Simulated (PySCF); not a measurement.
C7H8Cl (charge +1).
Bonds: Cl1–C2, C2–C3, C3–C4 (double), C4–C5, C5–C6 (double), C6–C7, C7–C8, C3–C8. Hydrogens: H9, H10 on C2; H11 on C4; H12 on C5; H13 on C6; H14 on C7; H15, H16 on C8.

Computed geometry: GFN2-xTB, gas phase.

List the bond lengths, angles and torsions at this level.

```json
{"bond": "Cl1–C2", "length (bohr)": "3.384", "order": "single"}
{"bond": "C2–C3", "length (bohr)": "2.796", "order": "single"}
{"bond": "C3=C4", "length (bohr)": "2.613", "order": "double"}
{"bond": "C4–C5", "length (bohr)": "2.625", "order": "single"}
{"bond": "C5=C6", "length (bohr)": "2.654", "order": "double"}
{"bond": "C6–C7", "length (bohr)": "2.575", "order": "single"}
{"bond": "C7–C8", "length (bohr)": "2.758", "order": "single"}
{"bond": "C3–C8", "length (bohr)": "2.765", "order": "single"}
{"bond": "C2–H9, C2–H10", "length (bohr)": "2.069", "order": "single"}
{"bond": "C4–H11", "length (bohr)": "2.041", "order": "single"}
{"bond": "C5–H12", "length (bohr)": "2.042", "order": "single"}
{"bond": "C6–H13", "length (bohr)": "2.039", "order": "single"}
{"bond": "C7–H14", "length (bohr)": "2.042", "order": "single"}
{"bond": "C8–H15, C8–H16", "length (bohr)": "2.087", "order": "single"}
```

Bonds in one row agree within 0.02 bohr and their mean is given. Orders are formal, as drawn. A selection of angles:
```json
{"angle": "Cl1–C2–C3", "degrees": "114.0"}
{"angle": "C2–C3–C4", "degrees": "120.8"}
{"angle": "C2–C3–C8", "degrees": "119.6"}
{"angle": "C4–C3–C8", "degrees": "119.6"}
{"angle": "C3–C4–C5", "degrees": "120.6"}
{"angle": "C4–C5–C6", "degrees": "121.8"}
{"angle": "C5–C6–C7", "degrees": "119.7"}
{"angle": "C6–C7–C8", "degrees": "121.2"}
{"angle": "C3–C8–C7", "degrees": "117.0"}
```

Dihedral angles: Cl1–C2–C3–C4 180° (antiperiplanar); C2–C3–C4–C5 180° (antiperiplanar); C3–C4–C5–C6 0° (synperiplanar); C4–C5–C6–C7 0° (synperiplanar); C5–C6–C7–C8 0° (synperiplanar); C6–C7–C8–C3 0° (synperiplanar); C2–C3–C8–C7 180° (antiperiplanar).

The 8 heavy atoms lie in one plane (0.001 Å rms). The 7 C–C bonds span 1.363 Å (C6–C7, drawn single in a drawing that doesn't fit all lengths) to 1.480 Å (C2–C3, drawn single in a drawing that doesn't fit all lengths), a spread of 0.117 Å. C7 (carbon bonded to 2 C and H) is planar (angles 121.2°, 121.0° and 117.8°, sum 360.0°, 0.00 Å off the plane of its three neighbours). C6 (carbon bonded to 2 C and H) is planar (angles 120.9°, 119.7° and 119.4°, sum 360.0°, 0.00 Å off the plane of its three neighbours). The 6-membered ring C3–C4–C5–C6–C7–C8 has internal angles of 117.0° to 121.8° (sum 720°, against 720° for a flat polygon); it is planar, 0.00 Å rms from its mean plane, widest ring torsion 0°. C5 (carbon bonded to 2 C and H) is planar (angles 121.8°, 119.1° and 119.1°, sum 360.0°, 0.00 Å off the plane of its three neighbours). C4 (alkene CH carbon) is planar (angles 120.6°, 119.9° and 119.4°, sum 360.0°, 0.00 Å off the plane of its three neighbours).

Point group: Cs (tolerance 0.08 Å). Whether it is a minimum is left open (no frequencies).

One conformer stands for the species.

Timing: the TDDFT wB97X-D/def2-SVPD run behind this (16 atoms in its input) took 37 s of wall time on one thread (processor not recorded).
